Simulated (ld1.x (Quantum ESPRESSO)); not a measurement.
## Ra: TM pseudisation with PBE, scalar-relativistic reference atom.

Input for ld1.x (Quantum ESPRESSO) 7.5:

```
&input
   title='Ra', zed=88., rel=1, dft='PBE', iswitch=3,
   config='[Rn] 6d0 7s2 7p0',
   nld=3, rlderiv=4.10, eminld=-2.0, emaxld=5.0, deld=0.02
 /
 &inputp
   pseudotype=2, tm=.true., lloc=-1, rcloc=1.35,
   nlcc=.true., rcore=0.80,
   file_pseudopw='Ra.UPF', file_wfcaegen='ae.wfc', file_wfcncgen='nc.wfc', file_beta='beta', file_chi='chi'
 /
3
7S  1  0   2.00   0.00  3.80  3.80  0.0
7P  2  1   0.00   0.00  3.40  3.40  0.0
6D  3  2   0.00   0.00  1.00  1.00  0.0
 &test
   configts(1)='6d0 7s2 7p0'
 /
```

Command:

```bash
ld1.x < Ra.in > Ra.out
```

The program printed (shortened: banner, matrices, multipoles, cross overlaps and the repeated all-electron block are left out):

```
Program LD1 v.7.5
     --------------------------- All-electron run ----------------------------

     Ra
     scalar relativistic calculation

     atomic number is 88.00
     dft =PBE   lsd =0 sic =0 latt =0  beta=0.20 tr2=1.0E-14
     Exchange-correlation= PBE
                           (   1   4   3   4   0   0   0)
     mesh =1287 r(mesh) =  99.25211 a.u. xmin = -7.00 dx = 0.01250
     1 Ry =  13.60569312 eV, c = 137.03599908

     n l     nl                  e(Ry)          e(Ha)          e(eV)
     1 0     1S 1( 2.00)     -7661.8001     -3830.9000   -104244.1007
     2 0     2S 1( 2.00)     -1408.0449      -704.0224    -19157.4268
     2 1     2P 1( 6.00)     -1185.7713      -592.8857    -16133.2409
     3 0     3S 1( 2.00)      -349.2708      -174.6354     -4752.0714
     3 1     3P 1( 6.00)      -286.8596      -143.4298     -3902.9231
     4 0     4S 1( 2.00)       -85.6922       -42.8461     -1165.9011
     4 1     4P 1( 6.00)       -65.2820       -32.6410      -888.2063
     3 2     3D 1(10.00)      -229.1484      -114.5742     -3117.7227
     5 0     5S 1( 2.00)       -17.8199        -8.9100      -242.4524
     5 1     5P 1( 6.00)       -11.7318        -5.8659      -159.6188
     4 2     4D 1(10.00)       -43.5338       -21.7669      -592.3069
     6 0     6S 1( 2.00)        -2.5699        -1.2850       -34.9655
     5 2     5D 1(10.00)        -5.0862        -2.5431       -69.2018
     4 3     4F 1(14.00)       -20.0286       -10.0143      -272.5029
     6 1     6P 1( 6.00)        -1.2185        -0.6093       -16.5790
     6 2     6D 1( 0.00)        -0.0964        -0.0482        -1.3116
     7 0     7S 1( 2.00)        -0.2412        -0.1206        -3.2814
     7 1     7P 1( 0.00)        -0.0741        -0.0371        -1.0087

     final scf error:  9.0E-16 reached in  35 iterations

     Etot =  -49948.629694 Ry,  -24974.314847 Ha, -679585.727526 eV

     Ekin =   57794.692121 Ry,   28897.346060 Ha,  786336.845134 eV
     Encl = -125675.026770 Ry,  -62837.513385 Ha,-1709895.847462 eV
     Eh   =   18804.243937 Ry,    9402.121968 Ha,  255844.772416 eV
     Exc  =    -872.538981 Ry,    -436.269491 Ha,  -11871.497613 eV

     normalization and overlap integrals

     s(1S/1S) =  1.000000  <r> =   0.0145  <r2> =    0.0003  r(max) =   0.0087
     s(2S/2S) =  1.000000  <r> =   0.0612  <r2> =    0.0044  r(max) =   0.0516
     s(2P/2P) =  1.000000  <r> =   0.0564  <r2> =    0.0039  r(max) =   0.0438
     s(3S/3S) =  1.000000  <r> =   0.1578  <r2> =    0.0285  r(max) =   0.1455
     s(3P/3P) =  1.000000  <r> =   0.1611  <r2> =    0.0301  r(max) =   0.1474
     s(4S/4S) =  1.000000  <r> =   0.3438  <r2> =    0.1333  r(max) =   0.3239
     s(4P/4P) =  1.000000  <r> =   0.3687  <r2> =    0.1543  r(max) =   0.3448
     s(3D/3D) =  1.000000  <r> =   0.1463  <r2> =    0.0250  r(max) =   0.1207
     s(5S/5S) =  1.000000  <r> =   0.7314  <r2> =    0.5980  r(max) =   0.6857
     s(5P/5P) =  1.000000  <r> =   0.8256  <r2> =    0.7653  r(max) =   0.7673
     s(4D/4D) =  1.000000  <r> =   0.3842  <r2> =    0.1700  r(max) =   0.3491
     s(6S/6S) =  1.000000  <r> =   1.6739  <r2> =    3.1346  r(max) =   1.5260
     s(5D/5D) =  1.000000  <r> =   0.9957  <r2> =    1.1296  r(max) =   0.8804
     s(4F/4F) =  1.000000  <r> =   0.3877  <r2> =    0.1772  r(max) =   0.3081
     s(6P/6P) =  1.000000  <r> =   2.0958  <r2> =    4.9617  r(max) =   1.8407
     s(6D/6D) =  1.000000  <r> =   4.3018  <r2> =   22.5470  r(max) =   3.0349
     s(7S/7S) =  1.000000  <r> =   4.7377  <r2> =   25.3693  r(max) =   4.0966
     s(7P/7P) =  1.000000  <r> =   6.9204  <r2> =   54.6808  r(max) =   5.7412

     ------------------------ End of All-electron run ------------------------

     --------------------- Generating NC pseudopotential ---------------------

      Generating local potential from pseudized AE potential:
      Matching radius rcloc =   1.3500

      Local pseudo, rcloc= 1.347 Estimated cut-off energy=    13.71 Ry

      Computing core charge for nlcc:

       r > 0.81 : true rho core
       r < 0.81 : rho core = a sin(br)/r    a=  50.97  b=   2.85

      Integrated core pseudo-charge :  33.10

      Wfc   7S  rcut= 3.753  Using Troullier-Martins method

      Wfc   7P  rcut= 3.396  Using Troullier-Martins method

      Wfc   6D  rcut= 0.998  Using Troullier-Martins method

     ------------------- End of pseudopotential generation -------------------

     Computing logarithmic derivative in   4.12239

       Warning: n=3, l=2 expected 0 nodes, found 1
       Setting wfc to zero for this iteration
       (This warning will only be printed once per wavefunction)

     Computing logarithmic derivative in   4.12239
     Computing the partial wave expansion
     R is outside the sphere for l=    0 j= 0.00
     R is outside the sphere for l=    1 j= 0.00
     R is outside the sphere for l=    2 j= 0.00

     ---------------------- Testing the pseudopotential ----------------------

     Ra
     scalar relativistic calculation

     atomic number is 88.00   valence charge is  2.00
     dft =PBE   lsd =0 sic =0 latt =0  beta=0.20 tr2=1.0E-14
     mesh =1287 r(mesh) =  99.25211 xmin = -7.00 dx = 0.01250

     n l     nl             e AE (Ry)        e PS (Ry)    De AE-PS (Ry)
     3 2     6D   1( 0.00)       -0.09640       -0.09640        0.00000
     1 0     7S   1( 2.00)       -0.24118       -0.24118        0.00000
     2 1     7P   1( 0.00)       -0.07414       -0.07414       -0.00000

     eps = 3.5E-17  iter =  4

     Etot =  -49948.629694 Ry,  -24974.314847 Ha, -679585.727526 eV
     Etotps =   -70.982980 Ry,     -35.491490 Ha,    -965.772647 eV

     Ekin =       0.257640 Ry,       0.128820 Ha,       3.505364 eV
     Encl =      -2.024028 Ry,      -1.012014 Ha,     -27.538300 eV
     Ehrt =       0.759303 Ry,       0.379652 Ha,      10.330848 eV
     Ecxc =     -70.454242 Ry,     -35.227121 Ha,    -958.578791 eV
     (Ecc =     -69.828428 Ry,     -34.914214 Ha,    -950.064165 eV)
     Epseu=       0.478346 Ry,       0.239173 Ha,       6.508231 eV

     ---------------------- End of pseudopotential test ----------------------
```

Note: ghost states, extra bound levels that the all-electron valence spectrum of the same l lacks: d at -78454.7 eV, s at -298.6 eV, s at -66.2 eV, d at -65.8 eV, p at -44.3 eV and 1 more. A true bound ghost makes a file unfit for plane-wave use. The 6d radius (1.00 bohr) lies inside the outermost node of the all-electron wave (1.22 bohr), which a nodeless pseudo-wave cannot match soundly.

Generation and configuration tests took about 2.3 s on one core of a shared server CPU.
